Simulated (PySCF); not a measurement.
Lr⁸⁹⁺ (lawrencium, charge +89): Hartree-Fock from Schrödinger to Dirac-Coulomb-Breit

Occupied: 1s1/2, 2s1/2, 2p1/2, 2p3/2, 3s1/2, 3p1/2. Hartree-Fock calculated with PySCF 2.14 in an uncontracted even-tempered set (16 s from 18 bohr⁻², ratio 2.7; 14 p from 22 bohr⁻², ratio 2.7), Gaussian nucleus throughout. NR is non-relativistic, sf-X2C the spin-free one-electron X2C Hamiltonian, X2C adds the bare one-electron spin-orbit term, X2C-SNSO screens it by Boettger's factors, DC is four-component Dirac-Coulomb, and the Gaunt and Breit terms are added at first order (total energies over the DC spinors, levels after relaxing the spinors in that mean field). QED terms are absent. Levels marked empty are virtual spinors of this ion; the basis has s and p functions only, so 3d, which can lie below the n = 4 levels, is absent.

```json
{"level (eV)": "1s1/2", "X2C": "-163189.5", "X2C-SNSO": "-163198.0"}
{"level (eV)": "2s1/2", "X2C": "-39165.8", "X2C-SNSO": "-39168.6"}
{"level (eV)": "2p1/2", "X2C": "-38455.5", "X2C-SNSO": "-38303.0"}
{"level (eV)": "2p3/2", "X2C": "-31285.6", "X2C-SNSO": "-31316.7"}
{"level (eV)": "3s1/2", "X2C": "-15655.8", "X2C-SNSO": "-15656.8"}
{"level (eV)": "3p1/2", "X2C": "-15404.8", "X2C-SNSO": "-15364.8"}
{"level (eV)": "3p3/2 (empty)", "X2C": "-13266.6", "X2C-SNSO": "-13275.5"}
{"level (eV)": "4s1/2 (empty)", "X2C": "-8113.2", "X2C-SNSO": "-8113.5"}
```

**Question.** Where do the four-component calculations put these levels?

**Answer.** 1s1/2: DC -163490.9, DC+Gaunt -162722.0, DC+Breit -162770.8; 2s1/2: DC -39222.8, DC+Gaunt -39124.2, DC+Breit -39133.3; 2p1/2: DC -38361.6, DC+Gaunt -38198.6, DC+Breit -38211.7; 2p3/2: DC -31346.8, DC+Gaunt -31258.3, DC+Breit -31271.3; 3s1/2: DC -15670.1, DC+Gaunt -15644.6, DC+Breit -15647.8; 3p1/2: DC -15380.8, DC+Gaunt -15338.7, DC+Breit -15343.2; 3p3/2 (empty): DC -13282.4, DC+Gaunt -13259.7, DC+Breit -13264.3; 4s1/2 (empty): DC -8118.3, DC+Gaunt -8108.8, DC+Breit -8110.3 (eV).

```json
{"Hamiltonian": "X2C", "E (hartree)": "-26141.1538", "E − E(DC) (hartree)": "14.2752", "CPU seconds": "0.14"}
{"Hamiltonian": "X2C-SNSO", "E (hartree)": "-26131.0404", "E − E(DC) (hartree)": "24.3885", "CPU seconds": "0.14"}
{"Hamiltonian": "DC", "E (hartree)": "-26155.4290", "E − E(DC) (hartree)": "0.0000", "CPU seconds": "7.5"}
{"Hamiltonian": "DC+Gaunt", "E (hartree)": "-26106.2357", "E − E(DC) (hartree)": "49.1932", "CPU seconds": "12"}
{"Hamiltonian": "DC+Breit", "E (hartree)": "-26110.3683", "E − E(DC) (hartree)": "45.0607", "CPU seconds": "39"}
```

Weight of the small component: 1s1/2 0.167, 2s1/2 0.0410, 2p1/2 0.0411, 2p3/2 0.0332, 3s1/2 0.0160, 3p1/2 0.0159, 3p3/2 0.0137, 4s1/2 0.00779.

Koopmans' value for the highest occupied level at DC+Breit: 15343.2 eV, against an ionisation energy of 15300 ± 300 eV (theoretical estimate listed by NIST; NIST Atomic Spectra Database, ionization energies); the former lacks relaxation, correlation, QED and recoil.

The whole ladder took 61 s of wall time on 1 thread of AMD EPYC 9R45 96-Core Processor (shared host), launched as `OMP_NUM_THREADS=1 python relrun2.py TASK.json OUT` (a driver that calls PySCF for each Hamiltonian).
